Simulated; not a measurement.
One change: `[SiH3]C#CCBr` becomes `CC#C[SiH3]`.

PBE0-D4/def2-TZVP geometries, multiplicity 1.

Scalar relativity is left out up to krypton.

```
                               property  `[SiH3]C#CCBr`
     LUMO energy (PBE0/def2-TZVPP) / eV           -1.22
      HOMO energy (PBE/def2-TZVPP) / eV           -6.76
HOMO–LUMO gap (ωB97M-V/def2-TZVPP) / eV           10.99
      LUMO energy (PBE/def2-TZVPP) / eV           -2.16
    LUMO energy (B3LYP/def2-TZVPP) / eV           -1.43
  HOMO–LUMO gap (B3LYP/def2-TZVPP) / eV            6.31
```

**Question.** What does the change do to each property? (An estimate is asked.)

**Answer.** The calculation gave: 
```json
{"property": "LUMO energy (PBE0/def2-TZVPP) / eV", "`CC#C[SiH3]`": "0.24", "shift": "1.46"}
{"property": "HOMO energy (PBE/def2-TZVPP) / eV", "`CC#C[SiH3]`": "-6.54", "shift": "0.22"}
{"property": "HOMO–LUMO gap (ωB97M-V/def2-TZVPP) / eV", "`CC#C[SiH3]`": "12.16", "shift": "1.17"}
{"property": "LUMO energy (PBE/def2-TZVPP) / eV", "`CC#C[SiH3]`": "-0.69", "shift": "1.47"}
{"property": "LUMO energy (B3LYP/def2-TZVPP) / eV", "`CC#C[SiH3]`": "0.04", "shift": "1.47"}
{"property": "HOMO–LUMO gap (B3LYP/def2-TZVPP) / eV", "`CC#C[SiH3]`": "7.54", "shift": "1.23"}
```

With PBE0 the HOMO rises by 0.27 eV and the LUMO rises by 1.46 eV, so the gap widens by about 1.19 eV. PBE moves the HOMO by 0.22 eV and ωB97M-V by 0.22 eV.

B3LYP here is the variant with VWN-RPA as its local correlation; programs differ in this.

Spin–orbit coupling is left out; it splits and shifts lone-pair levels of the heavy atoms by tenths of an eV.

Positive LUMOs are unbound, so they and the gaps depend on the basis.

Wall times of runs on species here (10 atoms): PBE0-D4/def2-TZVPP single point (2 runs), 3.3 to 4.1 s each on 2 to 4 threads; B97M-V/def2-TZVPP single point, 12 s on 2 threads; wB97M-V/def2-TZVPP single point (2 runs), 14 to 15 s each on 2 to 4 threads; PBE0-D4/def2-TZVP relaxation (2 runs), 24 to 34 s each on 2 to 4 threads; PBE0-D4/def2-TZVP vibrational analysis, 2.7 min on 2 threads. The processor was Arm Neoverse V1. The hosts were shared, so the times are rough. The program was a development build.
